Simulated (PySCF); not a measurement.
Compound: InMe2(dmap), C₇H₁₈InNO.
SMILES: `CC1C[N](C)(C)->[In]([CH3])([CH3])[O]1`

The closed-shell ground state was solved at several levels (PySCF, density fitting, gas phase). Isolated species at its PBE0-D3(BJ)/def2-SVP geometry (one conformer only). Atoms past krypton carry effective core potentials; spin–orbit coupling is left out.

| level | basis functions | HOMO (eV) | LUMO (eV) | gap (eV) | dipole (D) |
| --- | --- | --- | --- | --- | --- |
| PBE0/def2-SVPD | 359 | -6.24 | -0.10 | 6.14 | 4.23 |
| PBE0/pcSseg-1 (def2-TZVP on In) | 293 | -6.18 | 0.34 | 6.52 | 4.28 |

Question: What might KT2/pcSseg-1 (def2-TZVP on In) (293 basis functions) give for the same quantities?

Answer: HOMO -4.94 eV, LUMO -0.59 eV, gap 4.35 eV, dipole 4.05 D.

Question: Over all these levels, which gives the widest orbital gap and which the narrowest?

Answer: PBE0/pcSseg-1 (def2-TZVP on In) (global hybrid, 25 % exact exchange) has the widest, 6.52 eV, and KT2/pcSseg-1 (def2-TZVP on In) (GGA) the narrowest, 4.35 eV. The two share the basis. From the narrowest to the widest the HOMO moves by -1.24 eV and the LUMO by +0.93 eV.

Question: How far do the dipole and the HOMO energy spread over the levels?

Answer: The dipole runs from 4.05 to 4.28 D (mean 4.19 D) and the HOMO from -6.24 to -4.94 eV.

Wall times with 28 atoms in the input: PBE0/pcSseg-1 In:def2-TZVP NMR shielding, 1.8 min; KT2/pcSseg-1 In:def2-TZVP NMR shielding, 2.3 min; TDDFT PBE0/def2-SVPD, 3.3 min. They ran on 2 threads of Intel Xeon Platinum 8259CL. This isn't a like-for-like benchmark. The hosts were shared with other jobs.
